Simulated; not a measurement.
Coupled-cluster run, `[F][Ga]1[NH]C[O]1`.

```yaml
crystal:
  periodic: [false, false, false]
  atoms:
    - {symbol: F, position_ang: [-2.247165, -0.428279, 2.111280]}
    - {symbol: Ga, position_ang: [-1.028774, -0.208135, 0.907538]}
    - {symbol: N, position_ang: [0.747400, 0.076806, 0.573860]}
    - {symbol: C, position_ang: [0.438958, -0.006662, -0.859755]}
    - {symbol: O, position_ang: [-0.931410, -0.376811, -0.899286]}
    - {symbol: H, position_ang: [1.388608, 0.786777, 0.892066]}
    - {symbol: H, position_ang: [0.598609, 0.946769, -1.380158]}
    - {symbol: H, position_ang: [1.033764, -0.790444, -1.345535]}
basis:
  gaussian: {orbitals: def2-SVP}
correlation: {method: ccsd_t}
```

```sh
$ dft run in.yaml --threads 4 --pin off --events-out ev --progress --plain --max-ram 10444MiB
```

The program prints (abridged):

```
Functional definition: HF
1018 factors; integrals over basis functions are off by at most 1.3e-3 eV
mean field evaluation 1: about -59620.8603 eV, gradient 4.6e1 eV
mean field evaluation 2: about -59620.8666 eV, gradient 4.6e1 eV
mean field evaluation 4: about -59625.0866 eV, gradient 3.4e0 eV
mean field evaluation 8: about -59625.1243 eV, gradient 6.6e-4 eV
mean field -59625.12426603 eV, -2191.1829014157 hartree, gradient 2.8e-6 eV, S^2 0.000000; 0 other end points of the search recorded, 0 dependent functions left out
13 core orbitals not correlated: weight in the atoms' cores, before any rotation towards them, 1.000 or more for the frozen orbitals, at most 0.000 for the correlated occupied ones
reference -59625.12426603 eV, -2191.1829014157 hartree; 19, 19 occupied and 71, 71 virtual orbitals, 1018 factors
second order -24.03489585 eV of doubles, -0.00000000 eV of singles
cycle   1  -23.40715227 eV  change    6.3e-1 eV  update   1.3e-1
cycle   2  -24.09057377 eV  change   -6.8e-1 eV  update   4.0e-2
cycle   3  -24.25682454 eV  change   -1.7e-1 eV  update   2.3e-2
cycle   4  -24.24232884 eV  change    1.4e-2 eV  update   6.3e-3
cycle   5  -24.23591039 eV  change    6.4e-3 eV  update   3.1e-3
cycle   6  -24.23699242 eV  change   -1.1e-3 eV  update   1.1e-3
cycle   7  -24.23668607 eV  change    3.1e-4 eV  update   3.7e-4
cycle   8  -24.23656412 eV  change    1.2e-4 eV  update   1.4e-4
cycle   9  -24.23660661 eV  change   -4.2e-5 eV  update   5.5e-5
cycle  10  -24.23662673 eV  change   -2.0e-5 eV  update   2.4e-5
perturbative correction -0.70364403 eV, -0.0258584411 hartree
Total energy: -59650.06453678 eV, -2192.0994394609 hartree
```

Run time 5.5 s (4 threads of an AMD EPYC 7B13 on a shared host); peak host memory 0.49 GiB.

Correlation energy per correlated electron: -0.656 eV. T1 diagnostic: 0.0161.
